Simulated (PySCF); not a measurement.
Compound: C5H10Se.
Structure used (PBE0-D3(BJ)/def2-SVP), in Å, numbered top down from 1:
```xyz
16
C5H10Se angstrom
C      2.501    0.323   -1.171
C      1.562    0.537   -0.248
C      0.559   -0.481    0.195
C     -0.895   -0.143   -0.141
C     -1.835   -1.280    0.210
Se    -1.393    1.518    0.812
H      3.207    1.105   -1.463
H      2.601   -0.648   -1.668
H      1.497    1.527    0.221
H      0.638   -0.637    1.288
H      0.792   -1.451   -0.276
H     -0.960    0.091   -1.215
H     -1.553   -2.192   -0.343
H     -2.878   -1.041   -0.047
H     -1.797   -1.504    1.287
H     -2.753    1.563    0.256
```

The closed-shell ground state was solved at several levels (PySCF, density fitting, gas phase). Relativistic effects, spin–orbit coupling among them, are left out although an element past zinc is present.

| level | basis functions | HOMO (eV) | LUMO (eV) | gap (eV) | dipole (D) |
| --- | --- | --- | --- | --- | --- |
| B97-2/pcSseg-1 | 176 | -6.19 | 0.05 | 6.24 | 1.57 |
| PBE0/pcSseg-1 | 176 | -6.44 | 0.09 | 6.53 | 1.58 |
| B3LYP/pcJ-1 (pcSseg-1 on Se) | 276 | -6.16 | -0.13 | 6.03 | 1.47 |

(1) Estimate the row for wB97X-D/def2-SVPD, a basis of 221 functions; the other rows only guide the guess.

(2) Over all these levels, which gives the widest orbital gap and which the narrowest?

(3) How far do the dipole and the HOMO energy spread over the levels?

Answers

(1) HOMO -8.33 eV, LUMO 1.61 eV, gap 9.94 eV, dipole 1.63 D.

(2) wB97X-D/def2-SVPD (range-separated hybrid) has the widest, 9.94 eV, and B3LYP/pcJ-1 (pcSseg-1 on Se) (global hybrid, 20 % exact exchange) the narrowest, 6.03 eV. Functional and basis both differ between the two, so the spread mixes both effects.

(3) The dipole runs from 1.47 to 1.63 D (mean 1.56 D) and the HOMO from -8.33 to -6.16 eV.

One conformer stands for the species.

Cost: 4 timed runs behind this (inputs of 16 atoms) took 23 s to 2.4 min of wall time each, on one thread (processor not recorded). Of these: PBE0/pcSseg-1 NMR shielding, 23 s; B97-2/pcSseg-1 NMR shielding, 26 s; TDDFT wB97X-D/def2-SVPD, 2.4 min. The times give a sense of scale, and aren't a controlled comparison.
